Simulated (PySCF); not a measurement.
AlF$_{3}$ (SMILES [F][Al]([F])[F]), singlet, geometry from GFN2-xTB (such geometries of metal compounds can be far from the true shape).

PySCF was given this input:
```python
from pyscf import gto, scf, dft

mol = gto.M(
    atom='''
Al    0.00000000   -0.00000000   -0.00000000
F    -0.02093275    1.63085400    0.03791596
F     1.42318261   -0.79710311   -0.02717492
F    -1.40224986   -0.83375089   -0.01074104
''',
    basis='sto-3g',
    verbose=4,
)

mf = dft.RKS(mol)
mf.xc = 'b3lyp'
mf = mf.density_fit(auxbasis='def2-universal-jkfit')
mf.kernel()
mf.analyze()
```

Q: Give the number of basis functions at the level DF-B3LYP/STO-3G (PySCF).

A: 24

Q: Predict the HOMO-LUMO gap from DF-B3LYP/STO-3G.

A: 9.90 eV

Q: Estimate the total energy that DF-B3LYP/STO-3G returns for this input.

A: -534.771102 Ha

Q: Estimate the dipole moment that DF-B3LYP/STO-3G returns for this input.

A: 0.00 D

Q: Estimate the HOMO energy that DF-B3LYP/STO-3G returns for this input.

A: -4.14 eV

Q: Predict the nuclear repulsion energy from DF-B3LYP/STO-3G.

A: 159.3589 Eh
